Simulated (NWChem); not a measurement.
```csv
,SMILES,formula,geometry optimised at
A,[NH2][CdH],CdNH3,PBE0/def2-SVP
B,[NH2][Cd][I],CdNH2I,PBE0/def2-SVP
C,[Br][InH][Br],InHBr2,PBE0/def2-SVP
D,[NH2][Cd][Br],CdNH2Br,PBE0/def2-SVP
```

Q: Rank by vertical ionisation energy (ΔSCF), lowest first, as NWChem gives it at PBE0/def2-SVP; def2 core potentials past Kr. Flexible species stand in one conformer each, which need not be the lowest.

A: A (8.70 eV), B (8.94 eV), D (9.21 eV), C (10.33 eV)
